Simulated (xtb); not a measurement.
BiF2 (SMILES [F][Bi][F]), doublet, from a rough starting geometry (GFN-xTB shapes and energies of metal compounds can be far from the true ones) (the spin is typed, not shown lowest).

xtb was given this input:
```
$ xtb mol.xyz --gfn 2 --uhf 1 --opt vtight --json

# file mol.xyz
3

Bi     0.86444939     0.37348090     0.35521383
F     -0.60383376     0.97960358    -1.17529717
F     -0.31461970    -1.37323255     0.77638149
```

Task: Estimate the dipole moment that xtb with GFN2-xTB returns for this input.

Result: 6.27 D

Task: Estimate the total energy at the end of the optimisation that GFN2-xTB returns for this input.

Result: -11.8369 Eh
